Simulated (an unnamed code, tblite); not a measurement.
Cost and result up the ladder for the cluster Si₄C₃ (the lowest singlet isomer of a short search) (7 atoms). The state is a singlet with charge 0. Geometry: r2SCAN-D4/def2-SVP.

```csv
atom,x (Å),y (Å),z (Å)
Si1,-1.246,-0.902,-2.161
Si2,-0.614,0.992,-1.178
Si3,-0.183,-1.402,-0.217
Si4,0.931,-1.768,1.807
C5,0.101,2.183,0.008
C6,0.607,-0.177,1.100
C7,0.404,1.074,0.639
```

The unnamed code on 4 threads of Arm Neoverse V1 on a shared host; xTB runs through tblite. Times are rough, summed over both states, and most runs start from the orbitals of an earlier one. No level here is sound enough to serve as a yardstick. The other state is a triplet.

The xTB rows come from tblite. HOMO above LUMO, or a gap near zero within one spin, warns that the state may not be the lowest or that an electron is smeared out. The structure comes from a short search, and lower isomers may exist.

xTB has no spin-polarisation term.

```
              level  functions  wall time  vertical triplet (eV)                                  remarks
           GFN1-xTB         48          –                   1.74                                        –
           GFN2-xTB         48          –                   1.46                                        –
   PBE-D4/def2-TZVP        241       18 s                   2.30  gap within one spin near zero (triplet)
r2SCAN-D4/def2-TZVP        241       43 s                   2.26                                        –
```

Wall time of the runs with 7 atoms in the input: PBE-D4/def2-TZVP single point in the unnamed code (2 runs), 3.3 to 15 s each on 4 threads; r2SCAN-D4/def2-TZVP single point in the unnamed code (2 runs), 7 to 36 s each on 4 threads. They ran on Arm Neoverse V1. Each time covers all that its run computed. The machines were shared, so the times are rough. The unnamed code was a development build.
